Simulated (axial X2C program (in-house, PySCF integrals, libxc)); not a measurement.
**Photoelectron levels of HsSi by EOM-IP-CCSD**

Computed with an axial X2C code built on PySCF integrals: two-component X2C with atomic mean-field Coulomb and Gaunt terms, Gaussian nuclei, basis Hs dyall-cv3z, Si dyall-v3z with contracted cores.

R = 2.171 Å (near the PBE0 minimum at charge 0 of the determinant lowest at the starting distance; the state shown can have its own minimum elsewhere).

Vertical ionisation energies of HsSi to the states of HsSi⁺:

```
Ω of HsSi⁺  vertical IE (eV)  above lowest (cm⁻¹)                   ionised spinor  one-hole weight
       1/2             8.563                    0  49% Hs dσ, 16% Hs dπ, 15% Hs sσ             0.92
       3/2             8.586                  185  42% Hs dπ, 27% Hs dδ, 24% Si pπ             0.94
       1/2             9.659                 8844  42% Si pσ, 32% Hs sσ, 11% Si sσ             0.93
       3/2             9.797                 9956             70% Hs dδ, 23% Hs dπ             0.92
       1/2             9.998                11578   63% Hs dπ, 13% Hs dσ, 9% Si pπ             0.90
```

Take the first Ω = 1/2 and Ω = 3/2 rows of π character: how far apart are they, and which lies lower?

E(3/2) − E(1/2) = 185 − 11578 = -11393 cm⁻¹ at EOM-IP-CCSD: inverted, Ω = 3/2 lower. Splittings at this level can be off by ten to twenty per cent.

This point took 15 s on 1 thread of Arm Neoverse N1 (shared host).

Reference electrons by ω block (each with its −ω partner): 1/2: 34, 3/2: 18, 5/2: 7, 7/2: 2. 12 electrons of HsSi correlated (inner shells frozen), 94 natural virtual spinors (a truncated set); levels can be off by some tenths of an eV. Roots sought by Ω: (1/2: 4, 3/2: 3, 5/2: 1); the list ends where they run out and leaves out roots under 60 % one-particle weight. The solver can skip a root, and states that need a further excitation, which the method places far too high, are missing though they may lie low or lowest. T1 of the reference 0.035 (Lee–Taylor). Number of frozen shells: Hs 6 s, 5 p, 3 d, 2 f; Si 2 s, 1 p. Large amplitudes in the reference (orbital relaxation or multireference character) lower the reliability.
